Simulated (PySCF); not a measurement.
The aim was a calculation of C$_{4}$H$_{9}$ (SMILES [CH2-]CCC), charge -1, singlet, at a GFN2-xTB geometry with HF/6-31G, IEF-PCM(water) in PySCF.

The PySCF input:
```python
from pyscf import gto, scf, solvent

mol = gto.M(
    atom='''
C     0.82950969    1.91579604   -0.01573161
C     0.74241032    0.40118335   -0.00743166
C    -0.67838814   -0.24985231    0.00619992
C    -0.65989620   -1.77811566    0.01380079
H    -1.67038254   -2.20060116    0.02329053
H     0.23184841    2.28121879    0.87586962
H     0.21891296    2.27221900   -0.90219641
H    -0.13048174   -2.14530323    0.89393110
H    -0.14331564   -2.15423237   -0.87017686
H     1.26261169   -0.00150293   -0.89454849
H     1.27549284    0.00745908    0.87605360
H    -1.22967161    0.09886933   -0.87431902
H    -1.21682837    0.10780496    0.89107124
''',
    basis='6-31g',
    charge=-1,
    verbose=4,
)

mf = scf.RHF(mol)
mf = mf.PCM()
mf.with_solvent.method = 'IEF-PCM'
mf.with_solvent.eps = 1.78
mf.kernel()
```

What the program printed (banner, timings and long lists left out):

```
PySCF version 2.14.0

[INPUT] verbose = 4
[INPUT] num. atoms = 13
[INPUT] num. electrons = 34
[INPUT] charge = -1
[INPUT] spin (= nelec alpha-beta = 2S) = 0
[INPUT] symmetry False subgroup None
[INPUT] Mole.unit = angstrom
[INPUT] Symbol           X                Y                Z      unit          X                Y                Z       unit  Magmom
[...]
nuclear repulsion = 122.035743220998
number of shells = 38
number of NR pGTOs = 124
number of NR cGTOs = 54
basis = 6-31g
ecp = {}

******** <class 'pyscf.solvent._attach_solvent.PCMRHF'> ********
method = PCMRHF
initial guess = minao
damping factor = 0
level_shift factor = 0
DIIS = <class 'pyscf.scf.diis.CDIIS'>
diis_start_cycle = 1
diis_space = 8
diis_damp = 0
SCF conv_tol = 1e-09
SCF conv_tol_grad = None
SCF max_cycles = 50
direct_scf = True
direct_scf_tol = 1e-13
******** <class 'pyscf.solvent.pcm.PCM'> (In testing) ********

WARN: PCM is an experimental feature. It is still in testing.
Features and APIs may be changed in the future.

lebedev_order = 29 (302 grids per sphere)
eps = 1.78
frozen = False
Set gradient conv threshold to 3.16228e-05
Initial guess from minao.
PCM E_diel = -0.000141536275353228
Solvent Energy = -0.000141536275353228
init E= -156.914315081505
[...]
PCM E_diel = -0.0507384733075114
Solvent Energy = -0.0507384733075114
cycle= 1 E= -156.501191987473  delta_E= 0.413  |g|= 0.395  |ddm|= 2.92
[...]
PCM E_diel = -0.0459698010791134
Solvent Energy = -0.0459698010791134
cycle= 2 E= -156.549069384545  delta_E= -0.0479  |g|= 0.155  |ddm|= 0.808
[...]
PCM E_diel = -0.0468594863068955
Solvent Energy = -0.0468594863068955
cycle= 3 E= -156.556393015891  delta_E= -0.00732  |g|= 0.0376  |ddm|= 0.278
[...]
PCM E_diel = -0.0466198695852142
Solvent Energy = -0.0466198695852142
cycle= 4 E= -156.557094837386  delta_E= -0.000702  |g|= 0.00736  |ddm|= 0.11
[...]
PCM E_diel = -0.0466253118078352
Solvent Energy = -0.0466253118078352
cycle= 5 E= -156.557140964136  delta_E= -4.61e-05  |g|= 0.00327  |ddm|= 0.0392
[...]
PCM E_diel = -0.0466285735194948
Solvent Energy = -0.0466285735194948
cycle= 6 E= -156.557152372566  delta_E= -1.14e-05  |g|= 0.000908  |ddm|= 0.0239
[...]
PCM E_diel = -0.0466296242383672
Solvent Energy = -0.0466296242383672
cycle= 7 E= -156.557153629548  delta_E= -1.26e-06  |g|= 0.000183  |ddm|= 0.00945
[...]
PCM E_diel = -0.0466302009382916
Solvent Energy = -0.0466302009382916
cycle= 8 E= -156.557153671727  delta_E= -4.22e-08  |g|= 5.49e-05  |ddm|= 0.00149
[...]
PCM E_diel = -0.0466303249526192
Solvent Energy = -0.0466303249526192
cycle= 9 E= -156.557153674035  delta_E= -2.31e-09  |g|= 1.71e-05  |ddm|= 0.000271
[...]
PCM E_diel = -0.0466304103736906
Solvent Energy = -0.0466304103736906
cycle= 10 E= -156.557153674286  delta_E= -2.5e-10  |g|= 2.75e-06  |ddm|= 0.000107
[...]
PCM E_diel = -0.0466304023817848
Solvent Energy = -0.0466304023817848
Extra cycle  E= -156.557153674291  delta_E= -5.29e-12  |g|= 1.24e-06  |ddm|= 1.11e-05
converged SCF energy = -156.557153674291
```

Task: What went wrong, and how is it mended?

Result: The optical dielectric constant of water was typed for the static one. The run ends without an error, but with the wrong result: -156.55715 Eh against -156.62080 Eh for the correct input (39.94 kcal/mol). Mend: 78.3553.
```diff
 mf.with_solvent.method = 'IEF-PCM'
-mf.with_solvent.eps = 1.78
+mf.with_solvent.eps = 78.3553
 mf.kernel()
```
